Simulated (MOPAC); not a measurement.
MOPAC input (PM3):

```
PM3 1SCF GEO-OK AUX(PRECISION=9) THREADS=1
ClLi

Li   -0.00000000 1   -0.00000000 1   -1.71438700 1
Cl    0.00000000 1    0.00000000 1    0.30253900 1
```

Output:

```
 *******************************************************************************
 **                                                                           **
 **                              MOPAC v23.2.5                                **
 **                                                                           **
 *******************************************************************************
 ** MOPAC's Digital Object Identifier: https://doi.org/10.5281/zenodo.6511958 **
 **                                                                           **
 ** Please cite the open-source release paper for use of this MOPAC version:  **
 ** J. E. Moussa and J. J. P. Stewart (2026)                                  **
 ** MOPAC: An open-source semiempirical molecular orbital program             **
 ** J. Open Source Softw., 11(119), 8025, https://doi.org/10.21105/joss.08025 **
 *******************************************************************************

                              PM3 CALCULATION RESULTS

 *******************************************************************************
 *  PM3        - The PM3 Hamiltonian to be used
 *  GEO-OK     - OVERRIDE INTERATOMIC DISTANCE AND OTHER SAFETY CHECKS
 *  1SCF       - DO 1 SCF AND THEN STOP
 *  AUX        - OUTPUT AUXILIARY INFORMATION
 *******************************************************************************
PM3 1SCF GEO-OK AUX(PRECISION=9) THREADS=1
 ClLi

   ATOM   CHEMICAL          X               Y               Z
  NUMBER   SYMBOL      (ANGSTROMS)     (ANGSTROMS)     (ANGSTROMS)

     1      Li         -0.00000000  *  -0.00000000  *  -1.71438700  *
     2      Cl          0.00000000  *   0.00000000  *   0.30253900  *

          CARTESIAN COORDINATES

    NO.       ATOM           X           Y           Z

     1        Li         -0.0000     -0.0000     -1.7144
     2        Cl          0.0000      0.0000      0.3025

 Li: (PM3): E. ANDERS, R. KOCH, P. FREUNSCHT, J. COMP. CHEM 14 1301-1312  1993
 Cl: (PM3): J. J. P. STEWART, J. COMP. CHEM. 10, 209 (1989).

           Empirical Formula: Li Cl  =     2 atoms

      MOLECULAR POINT GROUP   :   C*v

      RHF CALCULATION, NO. OF DOUBLY OCCUPIED LEVELS = 4

 -------------------------------------------------------------------------------
 PM3 1SCF GEO-OK AUX(PRECISION=9) THREADS=1
 ClLi

     1SCF WAS SPECIFIED, SO BFGS WAS NOT USED
     SCF FIELD WAS ACHIEVED

                              PM3 CALCULATION
                                                       MOPAC v23.2.5 Linux

          FINAL HEAT OF FORMATION =        -46.66025 KCAL/MOL =    -195.22648 KJ/MOL

          COSMO AREA              =         80.99 SQUARE ANGSTROMS
          COSMO VOLUME            =         64.39 CUBIC ANGSTROMS

          IONIZATION POTENTIAL    =          9.409268 EV
          HOMO LUMO ENERGIES (EV) =         -9.409 -1.228
          NO. OF FILLED LEVELS    =          4
          MOLECULAR WEIGHT        =         42.3930         POINT GROUP:  C*v

          MOLECULAR DIMENSIONS (Angstroms)

            Atom       Atom       Distance
           Cl     2   Li     1     2.01693
           Cl     2   Li     1     0.00000
           Li     1   Cl     2     0.00000

          SCF CALCULATIONS        =          1

   ATOM   CHEMICAL          X               Y               Z
  NUMBER   SYMBOL      (ANGSTROMS)     (ANGSTROMS)     (ANGSTROMS)

     1      Li         -0.00000000  *  -0.00000000  *  -1.71438700  *
     2      Cl          0.00000000  *   0.00000000  *   0.30253900  *

                             CARTESIAN COORDINATES

   1   Li       -0.000000000    -0.000000000    -1.714387000
   2   Cl        0.000000000     0.000000000     0.302539000

           Empirical Formula: Li Cl  =     2 atoms

      MOLECULAR POINT GROUP   :   C*v

                  EIGENVALUES
 -53.98896  -9.67312  -9.40927  -9.40927  -1.22756   0.95661   0.95661   2.75225

              NET ATOMIC CHARGES AND DIPOLE CONTRIBUTIONS

  ATOM NO.   TYPE          CHARGE      No. of ELECS.   s-Pop       p-Pop
    1         Li           0.598032        0.4020     0.09030     0.31167
    2         Cl          -0.598032        7.5980     1.94749     5.65054
 DIPOLE           X         Y         Z       TOTAL
 POINT-CHG.     0.000     0.000    -5.794     5.794
 HYBRID        -0.000     0.000    -1.463     1.463
 SUM           -0.000     0.000    -7.257     7.257

          ATOMIC ORBITAL ELECTRON POPULATIONS

     Atom    s        px        py        pz
    1 Li   0.09030   0.09772   0.09772   0.11624
    2 Cl   1.94749   1.90228   1.90228   1.84598

 **********************
 *                    *
 * JOB ENDED NORMALLY *
 *                    *
 **********************

 == MOPAC DONE ==
```

The geometry given is a B3LYP-D3(BJ)/def2-TZVP minimum.
